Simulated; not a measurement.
**Reading a saddle point**

A first-order saddle point of CH₇FSSi, singlet, PBE0-D4/def2-TZVP, with one imaginary mode of 778i cm⁻¹:

Si1  (-0.405, 0.120, -0.454)
F2  (1.485, 0.374, -0.729)
H3  (-0.491, 0.239, -1.932)
H4  (-1.803, 0.509, -0.067)
C5  (-0.164, -1.555, 0.317)
H6  (1.403, 1.272, 0.135)
S7  (0.363, 1.880, 1.066)
H8  (-0.082, -1.468, 1.403)
H9  (-1.042, -2.172, 0.107)
H10  (0.730, -2.053, -0.059)
H11  (0.005, 2.854, 0.213)
(Å)

Program: an electronic-structure code. Basis: def2-TZVPP and def2-QZVPP. Cores are frozen in the correlated methods. Extrapolation: Hartree–Fock as exp(−7.88 √X), correlation as X^−2.97.

Problem. Which contacts change along the imaginary mode, and what lies on either side? (A judgement: the text doesn't fix the answer.)

Solution. The calculation gives: The step is CH₅FSi ([CH3][SiH2][F]) + H₂S → CH₆SSi ([CH3][SiH2][SH]) + HF, with the molecules in contact on both sides. Shortening one way: Si1–S7, F2–H6; lengthening the same way: Si1–F2, H6–S7.
| pair | one side (Å) | saddle (Å) | other side (Å) |
| --- | --- | --- | --- |
| Si1–S7 | 3.98 | 2.45 | 2.17 |
| F2–H6 | 2.43 | 1.25 | 0.94 |
| Si1–F2 | 1.61 | 1.93 | 3.58 |
| H6–S7 | 1.34 | 1.52 | 2.18 |

Problem. Which side is lower, and how far does the saddle lie above each? (To be estimated.)

Solution. Computed: The side with Si1–F2, H6–S7 short is lower by 14.87 kcal/mol; the saddle lies 47.25 kcal/mol above it and 32.38 kcal/mol above the other (CCSD(T) at an estimated basis limit (MP2 extrapolated from triple and quadruple zeta, plus CCSD(T) − MP2 in triple zeta); electronic energies).

T1 diagnostic: at most 0.013.

Labels in which every atom is bracketed show which atoms are joined, not bond orders.

For scale, one of the runs: CCSD(T)/def2-TZVPP, 244 basis functions, launched by `dft run in.yaml --threads 4 --pin off --events-out ev --progress --plain --max-ram 9574MiB`. Time: 81 s of wall clock on 4 CPU threads of an Arm Neoverse V2; the host was shared. Peak host memory: 4.7 GiB.
